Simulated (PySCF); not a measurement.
## Electronic absorption of Te(vinyl)2

Te(vinyl)2, C4H6Te.
SMILES: `C=C[Te]C=C`

Theory: PySCF 2.14.0, density-fitted response routines, TDDFT CAM-B3LYP/def2-SVPD, vertical, gas phase, core orbitals frozen in the response, def2 core potentials past Kr. The structure is a single PBE0-D3(BJ)/def2-SVP conformer in the gas phase; no vibrational or solvent corrections. Spin–orbit coupling is left out.

Question: List the vertical singlet excitations with oscillator strengths and describe the spectrum.

Answer: 

```csv
state,E (eV),λ (nm),f,|μ| (D),"main configurations (H = HOMO, L = LUMO)"
S1,3.55,349.1,0.0002,0.12,H→L (93%)
S2,4.90,253.1,0.046,1.57,H→L+1 (98%)
S3,5.04,246.1,0.0050,0.51,"H→L+2 (70%), H→L+4 (18%)"
S4,5.19,238.8,0.298,3.89,H→L+3 (96%)
S5,5.55,223.3,0.012,0.75,"H→L+4 (76%), H→L+2 (17%)"
S6,6.02,206.1,0.049,1.46,"H→L+7 (76%), H→L+2 (9%)"
S7,6.19,200.3,0.0003,0.12,H→L+5 (87%)
S8,6.28,197.4,0.0067,0.53,H→L+6 (92%)
S9,6.64,186.8,0.070,1.67,"H-1→L (72%), H→L+8 (10%), H→L+7 (9%)"
S10,6.85,181.1,0.372,3.79,H-2→L (73%)
```

Triplets, Tamm–Dancoff:

```json
{"state": "T1", "E (eV)": "3.19", "λ (nm)": "388.8", "main configurations (H = HOMO, L = LUMO)": "H→L (90%)"}
{"state": "T2", "E (eV)": "3.70", "λ (nm)": "335.2", "main configurations (H = HOMO, L = LUMO)": "H→L+1 (71%), H-1→L+3 (16%)"}
{"state": "T3", "E (eV)": "3.80", "λ (nm)": "326.5", "main configurations (H = HOMO, L = LUMO)": "H→L+3 (69%), H-1→L+1 (16%), H-3→L+3 (8%)"}
{"state": "T4", "E (eV)": "4.53", "λ (nm)": "273.7", "main configurations (H = HOMO, L = LUMO)": "H→L+2 (51%), H→L+7 (29%), H→L+4 (9%)"}
```

The lowest singlet lies at 3.55 eV (349 nm, ultraviolet) and is dark (f under 0.0005); its leading configuration is HOMO→LUMO (93%). The most intense listed level is S10 at 6.85 eV (181 nm, f = 0.372), 3.29 eV above S1. It is the last of those listed, so stronger ones may follow. Löwdin shares by element: HOMO tellurium 58%, carbon 30% or more; LUMO tellurium 65%, carbon 20% or more (atoms not listed hold the other 16%). Of the 10 states listed, 6 reach f = 0.01 and 2 stay under 0.0005. The listed states span 3.29 eV, and the widest gap between neighbours is 1.35 eV (S1 to S2). Orbital energies (eV): HOMO-3 -10.42, HOMO-2 -9.74, HOMO-1 -9.63, HOMO -6.88, LUMO 0.16, LUMO+1 0.76, LUMO+2 0.88. No computed singlet lies in the visible range (380 to 750 nm); the lowest, at 349 nm, stands 0.29 eV above its violet end (3.26 eV); a Tamm–Dancoff triplet lies at 389 nm, without intensity as long as spin–orbit coupling is left out. All these states lie below the vertical ionisation energy of 7.65 eV (ΔSCF). The window holds the lowest 10 singlets.

Cost: the TDDFT CAM-B3LYP/def2-SVPD run behind this (11 atoms in its input) took 39 s (wall time) on one thread (processor not recorded).
